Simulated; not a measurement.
Reactions of `NC[SiH](N)O`.

Calculated with an electronic-structure code (gas phase, PBE0-D4/def2-TZVP geometries, no zero-point term in ΔE). CCSD(T)/CBS adds triple-zeta CCSD(T) − MP2 to the extrapolated MP2 energy (def2 sets, frozen cores). This one scheme is used for every species. Functionals use def2-TZVPP. def2 core potentials past Kr. For Br, Ge, Mg, Sb outer-core shells are correlated without core-valence functions, which leaves a few kJ/mol of doubt a bond. Scalar relativity is left out up to krypton. Each species was taken in one conformer, which may not be the lowest.

```
                                                                             reaction  CCSD(T)/CBS(def2) (kJ/mol)
                    `NC[SiH](N)O` + `N[SiH2][SiH3]` → `N[SiH2][SiH](N)O` + `NC[SiH3]`                          26
                                          `NC[SiH](N)O` + H₂O → `N[SiH](O)O` + CH₃NH₂                        -117
                                `NC[SiH](N)O` + `[SbH3]` → `N[SiH](O)[SbH2]` + CH₃NH₂                         -31
                   `NC[SiH](N)O` + `C[CH2][Mg][F]` → `NC[SiH](N)F` + `C[CH2][Mg][OH]`                           ?
                                  `NC[SiH](N)O` + `CB(C)N` → `N[SiH](N)O` + `CB(C)CN`                          54
                 `NC[SiH](N)O` + `C[NH][AlH][OH]` → `NC[SiH](O)O` + `C[NH][AlH][NH2]`                           4
                    `NC[SiH](N)O` + `NB(Br)O[SiH3]` → `NC[SiH](O)Br` + `NB(N)O[SiH3]`                         -35
`NC[SiH](N)O` + `[NH2][GeH2][SiH](N)O` → `N[Si@H](O)[Si@H](N)O` + `N[CH2][GeH2][NH2]`                           ?
                                       `NC[SiH](N)O` + CH₃SH → `CS[SiH](N)O` + CH₃NH₂                           ?
  `NC[SiH](N)O` + `N[Si@H](F)O[Si@@H](N)O` → `N[Si@H](O)O[Si@@H](N)O` + `NC[SiH](N)F`                          -3
```

(1) Fill in the missing values. (Estimate.)

Largest T1 diagnostic: 0.014, for `[SbH3]`.

## Answers

(1) The calculation gave: `NC[SiH](N)O` + `C[CH2][Mg][F]` → `NC[SiH](N)F` + `C[CH2][Mg][OH]`: +11.8 kJ/mol; `NC[SiH](N)O` + `[NH2][GeH2][SiH](N)O` → `N[Si@H](O)[Si@H](N)O` + `N[CH2][GeH2][NH2]`: +43.2 kJ/mol; `NC[SiH](N)O` + CH₃SH → `CS[SiH](N)O` + CH₃NH₂: -69.0 kJ/mol.

Wall times of runs on species here (3 to 15 atoms): PBE0-D4/def2-TZVPP single point (28 runs), 0.2 to 9 s each on 2 to 4 threads, plus one NVIDIA H100 GPU for 4 of the runs; PBE0-D4/def2-TZVP relaxation (28 runs), 0.8 to 78 s each on 2 to 4 threads, plus one NVIDIA H100 GPU for 5 of the runs; CCSD(T)/def2-TZVPP single point (28 runs), 0.3 s to 13 min each on 2 to 4 threads, plus one NVIDIA H100 GPU for 7 of the runs; PBE0-D4/def2-TZVP vibrational analysis (18 runs), 0.8 s to 3.4 min each on 2 to 4 threads. They ran on various AMD EPYC, Arm Neoverse and Intel Xeon processors (where recorded). Some hosts and some GPUs were shared, and the program was a development build.
